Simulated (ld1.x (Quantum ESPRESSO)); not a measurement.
Scattering properties, PAW potential for Ge

- Element: Ge (Z = 32)
- Generator: ld1.x (Quantum ESPRESSO) 7.5
- Type: PAW
- Functional: PBE
- Relativity: scalar-relativistic
- Frozen core: [Ar]
- Valence charge: 14
- Reference configuration: 3d10 4s2 4p1.5 (charge +0.5)
- Partial waves: 4s (bound): rcut 1.20, rcutus 1.65 bohr; 4s channel at 0.35 Ry: rcut 1.20, rcutus 1.65 bohr; 4p (bound): rcut 1.60, rcutus 1.80 bohr; 4p channel at 2.6 Ry: rcut 1.60, rcutus 1.80 bohr; 3d (bound): rcut 0.80, rcutus 0.90 bohr; 3d channel at -1.3 Ry: rcut 0.80, rcutus 0.90 bohr
- Local potential: all-electron potential smoothed inside 0.90 bohr (lloc = -1)
- Core correction: a·sin(br)/r model core, default radius (ld1.x builds one for every PAW set, though the input has nlcc=.false.)
- Augmentation charge: BG, radius 0.85 bohr

The phase is arctan(r·u′/u) with u = r·R(r), unwrapped; energies in Ry, scanned from -4 to 5 Ry. A pole is an energy at which the radial function vanishes at the test radius. The pseudo phase is shifted by a multiple of π to meet the all-electron one at the reference energy, and phase errors are pseudo minus all-electron; the curves can meet again beyond the range given. Levels narrower than the energy grid can be missing from the lists of poles.

```
channel  radius (bohr)  reference energy (Ry)  poles, all-electron  poles, pseudo  unbroken range about the reference energy with phases within 0.05 rad  phase error 1 Ry above the reference energy (rad)
      s           1.95                  -1.15                 2.15           2.15                                                        the whole range                                             -0.000
      p           1.95                  -0.54                 3.75           3.73                                                              below 4.8                                             -0.000
      d           1.95                  -2.47                -2.34          -2.34                                                        the whole range                                             +0.000
```

Note: ghost state, extra bound levels that the all-electron valence spectrum of the same l lacks: s at -220.0 eV. A true bound ghost makes a file unfit for plane-wave use.

Phases in the p channel:

```json
{"E (Ry)": "-4.00", "all-electron": "1.262", "pseudo": "1.261"}
{"E (Ry)": "-3.76", "all-electron": "1.248", "pseudo": "1.247"}
{"E (Ry)": "-3.52", "all-electron": "1.233", "pseudo": "1.232"}
{"E (Ry)": "-3.28", "all-electron": "1.216", "pseudo": "1.214"}
{"E (Ry)": "-3.04", "all-electron": "1.195", "pseudo": "1.194"}
{"E (Ry)": "-2.80", "all-electron": "1.172", "pseudo": "1.171"}
{"E (Ry)": "-2.56", "all-electron": "1.145", "pseudo": "1.144"}
{"E (Ry)": "-2.32", "all-electron": "1.112", "pseudo": "1.111"}
{"E (Ry)": "-2.08", "all-electron": "1.072", "pseudo": "1.071"}
{"E (Ry)": "-1.84", "all-electron": "1.022", "pseudo": "1.022"}
{"E (Ry)": "-1.60", "all-electron": "0.960", "pseudo": "0.959"}
{"E (Ry)": "-1.36", "all-electron": "0.878", "pseudo": "0.878"}
{"E (Ry)": "-1.12", "all-electron": "0.769", "pseudo": "0.769"}
{"E (Ry)": "-0.88", "all-electron": "0.621", "pseudo": "0.621"}
{"E (Ry)": "-0.64", "all-electron": "0.417", "pseudo": "0.417"}
{"E (Ry)": "-0.40", "all-electron": "0.147", "pseudo": "0.147"}
{"E (Ry)": "-0.16", "all-electron": "-0.172", "pseudo": "-0.171"}
{"E (Ry)": "0.08", "all-electron": "-0.484", "pseudo": "-0.484"}
{"E (Ry)": "0.32", "all-electron": "-0.742", "pseudo": "-0.742"}
{"E (Ry)": "0.56", "all-electron": "-0.934", "pseudo": "-0.935"}
{"E (Ry)": "0.80", "all-electron": "-1.075", "pseudo": "-1.075"}
{"E (Ry)": "1.04", "all-electron": "-1.178", "pseudo": "-1.178"}
{"E (Ry)": "1.28", "all-electron": "-1.256", "pseudo": "-1.256"}
{"E (Ry)": "1.52", "all-electron": "-1.317", "pseudo": "-1.317"}
{"E (Ry)": "1.76", "all-electron": "-1.365", "pseudo": "-1.366"}
{"E (Ry)": "2.00", "all-electron": "-1.405", "pseudo": "-1.405"}
{"E (Ry)": "2.24", "all-electron": "-1.438", "pseudo": "-1.438"}
{"E (Ry)": "2.48", "all-electron": "-1.467", "pseudo": "-1.467"}
{"E (Ry)": "2.72", "all-electron": "-1.492", "pseudo": "-1.492"}
{"E (Ry)": "2.96", "all-electron": "-1.513", "pseudo": "-1.513"}
{"E (Ry)": "3.20", "all-electron": "-1.533", "pseudo": "-1.533"}
{"E (Ry)": "3.44", "all-electron": "-1.550", "pseudo": "-1.551"}
{"E (Ry)": "3.68", "all-electron": "-1.567", "pseudo": "-1.567"}
{"E (Ry)": "3.92", "all-electron": "-1.582", "pseudo": "-1.583"}
{"E (Ry)": "4.16", "all-electron": "-1.596", "pseudo": "-1.599"}
{"E (Ry)": "4.40", "all-electron": "-1.610", "pseudo": "-1.617"}
{"E (Ry)": "4.64", "all-electron": "-1.623", "pseudo": "-1.640"}
{"E (Ry)": "4.88", "all-electron": "-1.636", "pseudo": "-1.854"}
```

The calculation behind this took 1.4 s on one thread (processor not recorded).
